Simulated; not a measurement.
`[SiH3]C1(Cl)C[SiH2]1` + `OB[SiH3]` → `[SiH3]BO[SiH3]` + `ClC1C[SiH2]1`  (ligand exchange at the Si–C bond)

Computed with an electronic-structure code on PBE0-D4/def2-TZVP structures; ΔE is electronic, products minus reactants. CBS: MP2 limit from def2 TZ/QZ plus the TZ coupled-cluster correction, frozen cores. Each species was taken in one conformer, which may not be the lowest.

| species | SCS-MP2/def2-QZVPP energy (Eh) |
| --- | --- |
| `[SiH3]C1(Cl)C[SiH2]1` | -1118.06947 |
| `OB[SiH3]` | -392.00524 |
| `[SiH3]BO[SiH3]` | -682.29552 |
| `ClC1C[SiH2]1` | -827.80795 |

Q: Work out ΔE.

A: ΔE = (-682.29552) + (-827.80795) − (-1118.06947) − (-392.00524) = -0.02876 Eh = -75.5 kJ/mol. CCSD(T)/CBS gives -70.2 kJ/mol.

Largest T1 diagnostic among the species: 0.014.

The D4 term adds +8.6 kJ/mol with B3LYP and +4.6 kJ/mol with PBE0; it sums over pairs of atoms, weighted by their polarisabilities, and B3LYP, whose exchange is more repulsive, gets the larger term. From PBE to PBE0 (25 % exact exchange), in def2-TZVPP and without D4, ΔE moves by −4.5 kJ/mol. In def2-TZVPP, CCSD(T) changes the Hartree–Fock value by +29.3 kJ/mol (the triples alone add +4.9 kJ/mol) and MP2 changes it by +31.7 kJ/mol.

B3LYP here is the variant with VWN-RPA as its local correlation; programs differ in this.

Wall times of runs on species here (8 to 12 atoms): PBE0-D4/def2-TZVPP single point (4 runs), 1.9 to 4.9 s each; CCSD(T)/def2-TZVPP single point (4 runs), 23 s to 9.7 min each. They ran on 2 to 4 threads of various Arm Neoverse and Intel Xeon processors. The hosts were shared, so the times are rough. The program was a development build.
